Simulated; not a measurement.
Consider the substitution at a C–F bond: `FC(F)([SiH3])Cl` + HBr → `FC([SiH3])(Cl)Br` + H–F.

Isolated molecules relaxed with PBE0-D4/def2-TZVP; ΔE leaves out vibrations. CBS: MP2 limit from def2 TZ/QZ plus the TZ coupled-cluster correction, frozen cores. This one scheme is used for every species. Functionals use def2-TZVPP. B3LYP here is the variant with VWN-RPA as its local correlation; programs differ in this. For Br outer-core shells are correlated without core-valence functions, which leaves a few kJ/mol of doubt a bond. Scalar relativity is left out up to krypton.

| level | ΔE (kJ/mol) | difference from CCSD(T)/CBS |
| --- | --- | --- |
| r2SCAN-D4 | 16.7 | 17.8 |
| PBE0-D4 | 10.4 | 11.5 |
| B3LYP-D4 | 12.1 | 13.2 |
| ωB97X-V | 19.4 | 20.5 |
| ωB97M-V | 15.8 | 16.9 |
| B2PLYP | 13.0 | 14.1 |
| r2SCAN | 17.9 | 19.0 |
| PBE0 | 15.7 | 16.8 |
| HF/def2-TZVPP | 38.5 | 39.6 |
| MP2/def2-TZVPP | -7.2 | -6.1 |
| CCSD/def2-TZVPP | 11.8 | 12.9 |
| HF/def2-QZVPP | 38.4 | 39.5 |
| MP2/def2-QZVPP | -11.9 | -10.8 |
| SCS-MP2/def2-QZVPP | -2.9 | -1.8 |
| MP2/CBS(def2) | -15.4 | -14.3 |
| CCSD/CBS(def2) | 3.6 | 4.7 |
| CCSD(T)/CBS | -1.1 | 0 |

Largest T1 diagnostic among the species: 0.012.

In def2-TZVPP, CCSD(T) changes the Hartree–Fock value by −31.4 kJ/mol (the triples alone add −4.7 kJ/mol) and MP2 changes it by −45.7 kJ/mol. The D4 term adds −10.2 kJ/mol with B3LYP and −5.3 kJ/mol with PBE0; it sums over pairs of atoms, weighted by their polarisabilities, and B3LYP, whose exchange is more repulsive, gets the larger term.

CCSD(T)/CBS has its own doubt, a few kJ/mol and more with outer-core shells, so smaller differences from it don't rank the levels.

Wall-clock times of runs on species here (2 to 8 atoms): B97M-V/def2-TZVPP single point (2 runs), 0.45 to 1.4 s each on 2 threads; PBE0-D4/def2-TZVP vibrational analysis (2 runs), 1.2 to 3.5 s each on 2 threads; wB97M-V/def2-TZVPP single point (4 runs), 0.55 to 15 s each on 2 to 4 threads; CCSD(T)/def2-TZVPP single point (4 runs), 0.25 s to 3.8 min each on 2 to 4 threads. They ran on AMD EPYC 7R13 or Arm Neoverse V1 (where recorded). Some hosts were shared, and the program was a development build.
